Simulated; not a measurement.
A set of 12 reactions (ligand exchange), with CCSD(T)/CBS values in kJ/mol:

```csv
reaction,ΔE
`CO[SiH2]OC(C)=O` + `BN` → `BN[SiH2]OC` + `CC(=O)O`,45.8
`OC(=S)O[SiH3]` + `O[Si](O)(F)O[SiH3]` → `O[Si](F)(O[SiH3])O[SiH3]` + `OC(O)=S`,-8.0
`CC(N)N[SiH3]` + H–F → `F[SiH3]` + `CC(N)N`,-81.0
`[AlH2][O]C=S` + `C[SiH2]BN` → `C[SiH2]B[NH][AlH2]` + `OC=S`,67.2
`BS[SiH2][SiH2]C` + `[NH2][Al]([F])[SH]` → `B[NH][Al]([F])[SH]` + `C[SiH2][SiH2]S`,-28.6
`C=C[Si](N)(Cl)O[SiH3]` + `NCF` → `FCN[SiH3]` + `C=C[Si](N)(O)Cl`,68.1
`C[SiH2][SnH2][CH3]` + `CBS` → `CBS[SiH2]C` + `[CH3][SnH3]`,-29.6
`CCCBN` + `O[SiH3]` → `NBO[SiH3]` + `CCC`,-128.2
`CN(C)P` + `O[SiH2]O` → `O[SiH2]OP` + `CNC`,0.6
`CB(N)O` + H₂S → `CB(N)S` + H₂O,47.7
`B[SiH2][AsH]C` + `[CH2]1[NH][AlH]1` → `B[N]1[CH2][AlH]1` + `C[AsH][SiH3]`,-155.8
`[SiH3][SiH2][SiH3]` + CH₃SH → `CS[SiH2][SiH3]` + SiH₄,-49.7
```

Gas-phase electronic energies from the program, PBE0-D4/def2-TZVP geometries. CCSD(T)/CBS adds triple-zeta CCSD(T) − MP2 to the extrapolated MP2 energy (def2 sets, frozen cores). This one scheme is used for every species. DFT in def2-TZVPP. B3LYP here is the variant with VWN-RPA as its local correlation; programs differ in this. def2 core potentials past Kr. For As, Sn outer-core shells are correlated without core-valence functions, which leaves a few kJ/mol of doubt a bond. Scalar relativity is left out up to krypton. One conformer a species, not always the lowest. Close contacts that the SMILES don't draw, and that count in the energies: H···Al 2.02 Å in `B[NH][Al]([F])[SH]`.

Problem. Give the mean, mean absolute and largest difference (level minus CCSD(T)/CBS, kJ/mol) for: r2SCAN-D4, PBE0-D4, B2PLYP, r2SCAN, PBE0, B3LYP, MP2/def2-TZVPP, CCSD/def2-TZVPP, CCSD(T)/def2-TZVPP, HF/def2-QZVPP, MP2/def2-QZVPP, SCS-MP2/def2-QZVPP, HF/CBS(def2), CCSD/CBS(def2). (Estimate.)

Solution. The program gave:
```tsv
level	mean	mean absolute	largest
r2SCAN-D4	-0.9	2.1	-4.2
PBE0-D4	0.6	2.7	7.9
B2PLYP	-1.4	4.0	-8.5
r2SCAN	-1.2	2.6	-5.9
PBE0	0.0	2.6	9.6
B3LYP	-1.4	5.8	-12.7
MP2/def2-TZVPP	-1.1	3.3	-9.5
CCSD/def2-TZVPP	-0.4	2.6	7.7
CCSD(T)/def2-TZVPP	-0.2	1.4	4.4
HF/def2-QZVPP	-4.2	13.2	-23.9
MP2/def2-QZVPP	-1.2	3.2	-8.8
SCS-MP2/def2-QZVPP	-1.9	3.5	-7.8
HF/CBS(def2)	-4.2	13.3	-24.1
CCSD/CBS(def2)	-0.2	1.6	3.3
```

The largest T1 diagnostic in the set is 0.018, for `[AlH2][O]C=S` (customary mark 0.02).

CCSD(T)/CBS is a level of theory with its own doubt, and the functionals carry their triple-zeta basis error, so these figures describe this set and don't rank the functionals.

Wall times of runs on species here (2 to 15 atoms): PBE0-D4/def2-TZVPP single point (48 runs), 0.15 to 6 s each on 2 to 4 threads, plus one NVIDIA H100 GPU for 5 of the runs; CCSD(T)/def2-QZVPP single point (9 runs), 0.75 to 39 s each on 2 to 4 threads, plus one NVIDIA H100 GPU for one of the runs; PBE0-D4/def2-TZVP relaxation (48 runs), 0.6 s to 6.1 min each on 2 to 4 threads, plus one NVIDIA H100 GPU for 5 of the runs; PBE0-D4/def2-TZVP vibrational analysis (35 runs), 0.8 s to 4.5 min each on 2 to 4 threads. They ran on various AMD EPYC, Arm Neoverse and Intel Xeon processors (where recorded). Some hosts and some GPUs were shared, and the program was a development build.
